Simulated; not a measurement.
F$_{6}$Mo (SMILES [F][Mo]([F])([F])([F])([F])[F]), singlet, geometry from GFN2-xTB (such geometries of metal compounds can be far from the true shape) (core potentials on Mo).

Input for the program:
Input:
```yaml
crystal:
  periodic: [false, false, false]
  atoms:
    - {symbol: Mo, position_ang: [0.00000000, -0.00000000, -0.00000000]}
    - {symbol: F, position_ang: [1.03830425, -0.43827508, -1.32126199]}
    - {symbol: F, position_ang: [-1.03830425, 0.43827508, 1.32126199]}
    - {symbol: F, position_ang: [-1.10388951, 0.74497657, -1.11459941]}
    - {symbol: F, position_ang: [-0.84808386, -1.50625989, -0.16681998]}
    - {symbol: F, position_ang: [0.84808386, 1.50625989, 0.16681998]}
    - {symbol: F, position_ang: [1.10388951, -0.74497657, 1.11459941]}
basis:
  gaussian:
    orbitals: def2-SVP
hamiltonian:
  xc: pbe0
accuracy: high
```

Problem. Estimate the number of basis functions that the program with PBE0/def2-SVP returns for this input.

Solution. 115

Problem. What total energy does PBE0/def2-SVP give?

Solution. -666.370786 Ha
